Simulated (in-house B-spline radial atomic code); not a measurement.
**RPA and G0W0 on TPSS: Lr⁺**

Configuration [Rn] 5f14 7s2, mean-field start TPSS. Computed with an all-electron radial atomic-structure program (B-spline basis): all electrons, scalar-relativistic (spin-free one-electron X2C), finite nucleus, each spin shell either full or empty, empty states to l = 9 with an (l + 1/2)⁻⁴ tail; G0W0 by contour deformation at full frequency.

Without the two-electron picture change, the correlation of inner shells comes somewhat too large for so heavy an element.

Command:
```bash
python run_gw.py task.json out
```
Settings (radii: box in bohr, nucleus in fm):
```
Z                        103
electrons                102
configuration            [Rn] 5f14 7s2
hamiltonian              x2c
method                   tpss,tpss
lmax                     9
rms_radius               5.94651
spin_polarised           False
box_radius               23.78
intervals                69
ion_configuration        [Rn] 5f14 7s1
```

Time taken, with all properties: 18 s on 1 thread of Arm Neoverse V2, on a shared host.

Energies (hartree):

```tsv
term	value
mean-field total	-37553.30846
Hartree-Fock functional on these orbitals	-37543.30673
direct second order	-11.677
second-order exchange	2.7878
SOSEX correction	2.5777
```

Q: What is the RPA correlation energy, and what remains with SOSEX?

A: RPA gives -9.9639 hartree (-2.66 eV per electron); RPA + SOSEX gives -7.3861, and the second-order doubles -8.8894 hartree (no singles). SOSEX takes back 26 % of the RPA value.

Quasi-particle levels (eV):

```csv
level,occupied,mean field,Σx - vxc,Σc,QP weight,G0W0
7s,yes,-11.266,-1.89,?,?,?
6d,no,-7.896,5.23,-2.66,0.698,-5.326
```

G0W0 = mean field + (Σx - vxc) + Σc, with Σc (partial-wave tail included) taken at the quasi-particle energy. Only the outer levels were computed. Levels of low weight are left out.

Q: Where does G0W0 put 7s?

A: At -14.733 eV, with Σc = -1.57 eV and a quasi-particle weight of 0.894. The tabulated removal energy is 14.54 ± 0.04 eV (NIST, tabulated theory); the calculation leaves out spin-orbit coupling, Breit and QED terms, and what these don't explain is the method's own error.

Q: What does it cost to remove one electron (to [Rn] 5f14 7s1) by differences of total energies, each species on its own start (correlation terms add to the Hartree-Fock functional)?

A: TPSS 14.239 eV, Hartree-Fock functional 12.963 eV, + RPA 14.863 eV, + RPA + SOSEX 14.479 eV, + second order 16.039 eV. Tabulated: 14.54 ± 0.04 eV (NIST, tabulated theory); the calculation leaves out spin-orbit coupling, Breit and QED terms, and what these don't explain is the method's own error.
